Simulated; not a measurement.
Values are calculated unless marked as measured or tabulated.
Exchange energies: the exact (Fock) value of the Kohn-Sham orbitals and density-functional approximations, as 100 (|E| - |E exact|)/|E exact|, negative where the magnitude is too small. Species: Sr [Kr] 5s2; O+ [He] 2s2 2p3; Pb2+ [Hg]; Mo [Kr] 4d5 5s1; Md71+ [Ar] 3d10 4s2. Level of theory: non-relativistic Kohn-Sham, exchange-only B88, spin-polarised, spherical densities, point nucleus (a radial shooting solver on a logarithmic mesh with Libxc functionals). Every spin shell is full or empty, so the densities are truly spherical. Functionals are evaluated on that one density, not self-consistently.

| functional | Sr | O+ | Pb2+ | Mo | Md71+ |
|---|---|---|---|---|---|
| exact (hartree) | -101.849 | -7.88244 | -358.600 | -119.752 | -318.151 |
| LDA | -5.42 | -10.38 | -3.76 | -5.17 | -5.07 |
| PBE | -0.41 | -0.77 | -0.34 | -0.39 | -0.51 |
| revPBE | -0.24 | +0.04 | -0.26 | -0.22 | -0.32 |
| PW91 | +0.02 | -0.39 | +0.04 | +0.04 | -0.11 |
| PW86 | +0.01 | +0.61 | -0.40 | -0.04 | -0.30 |
| WC | -0.94 | -2.31 | -0.62 | -0.88 | -1.00 |
| B86b | +0.06 | -0.02 | 0.00 | +0.07 | -0.09 |
| EV93 | -0.07 | +2.85 | -0.52 | -0.14 | -0.14 |
| MS2 | -0.46 | +0.36 | -0.67 | -0.47 | -0.74 |

Cost: 5 timed runs behind this needed 0.1 to 0.31 s of wall time each (median 0.21 s), on one thread (processor not recorded).
